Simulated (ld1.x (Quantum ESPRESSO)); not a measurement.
**Building the TM potential for fermium (Fm) (revPBE, fully relativistic).**

| Property | Result |
| --- | --- |
| Element | fermium (Fm) |
| Generator | ld1.x (Quantum ESPRESSO) 7.5 |
| Type | norm-conserving Troullier–Martins (Kleinman–Bylander form) |
| Functional | revPBE |
| Relativity | fully relativistic |
| Frozen core | [Rn] |
| Valence charge | 14 |
| Reference configuration | 5f12 6d0 7s2 7p0 |
| Partial waves | 7p (bound, empty): rc 3.30 bohr; 6d (bound, empty): rc 3.50 bohr; 5f (bound): rc 1.15 bohr; 7s (bound): rc 3.35 bohr |
| Local potential | the s channel |
| Core correction | a·sin(br)/r model core, default radius (core density twice the valence density) |

Open shells are filled in proportion to 2j + 1 (rel_dist='average').

Poles of the logarithmic derivatives, all-electron (AE) and pseudo (PS). s: poles at 0.5, 4.7 (AE) and 0.5, 3.3 (PS) Ry. p1/2: poles at 1.2 (AE) and 1.1, 4.6 (PS) Ry. p3/2: poles at -1.6, 1.8 (AE) and 1.2 (PS) Ry. d3/2: poles at 0.3, 3.3 (AE) and 0.3, 3.8 (PS) Ry. d5/2: poles at 0.4, 3.5 (AE) and 0.4, 4.0 (PS) Ry. f5/2: poles at -0.4, 2.3 (AE) and -0.4, 3.0 (PS) Ry. f7/2: poles at -0.3, 2.3 (AE) and -0.3, 3.0 (PS) Ry. Test radius 3.81 bohr.

- Cutoffs needed: 180 Ry and 260 Ry (the cutoffs (Ry, on a coarse ladder) from which the occupation-weighted sum of valence levels, in a spherical-Bessel basis at the reference potential, stays within 10 and 1 mRy of its value at 400 Ry)
- Ghost test: ghost state, extra bound levels that the all-electron valence spectrum of the same l lacks: p3/2 at -2108.6 eV; a true bound ghost makes a file unfit for plane-wave use (spherical-Bessel basis up to 400 Ry, 20 bohr box)
- Configuration tests: 3 of 7 tests not solved or not reliable; not counted: 5f11 6d0 7s0 7p0 (solver errors, printed error -1.5 eV)

Run time: the run behind this took 3.9 s on one thread (processor not recorded).
